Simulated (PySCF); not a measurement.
AlFH₅NO₂Si. Atoms are numbered in the order given.

```xyz
11

Si    -1.8293     0.2851    -0.0628
F     -2.4795    -0.4066     1.2658
N     -0.3904    -0.4980    -0.5720
Al     1.3118    -0.0451    -0.2394
O      2.5061    -1.0781    -0.8582
O      1.7321     1.3481     0.6330
H     -1.4744     1.6789     0.3174
H     -2.8892     0.2323    -1.1019
H     -0.5217    -1.3692    -1.0860
H      3.4520    -0.9507    -0.7479
H      1.1326     1.9889     1.0234
```

Geometry optimised at B3LYP-D3(BJ)/def2-SVP. The structure was generated by enumeration; whether it is a known compound was not checked. Other conformers were not sampled.

All values below come from PBE/def2-TZVP in PySCF.

Atomic charges (e):

| atom | Mulliken | IAO | meta-Löwdin |
|---|---|---|---|
| Si1 | [?] | 1.13 | 0.96 |
| F2 | -0.30 | -0.53 | -0.50 |
| N3 | [?] | -0.97 | -0.80 |
| Al4 | [?] | 1.28 | 1.14 |
| O5 | -0.51 | -0.81 | -0.76 |
| O6 | -0.50 | -0.81 | -0.76 |
| H7 | -0.08 | -0.16 | -0.12 |
| H8 | -0.05 | -0.15 | -0.11 |
| H9 | [?] | 0.28 | 0.25 |
| H10 | 0.31 | 0.37 | 0.35 |
| H11 | 0.31 | 0.37 | 0.35 |

Q: What belongs in the gaps? (An estimate is asked for; the answer gives what the named calculation found.)

A: 
- Si1, Mulliken: 0.46
- N3, Mulliken: -0.42
- Al4, Mulliken: 0.54
- H9, Mulliken: 0.23
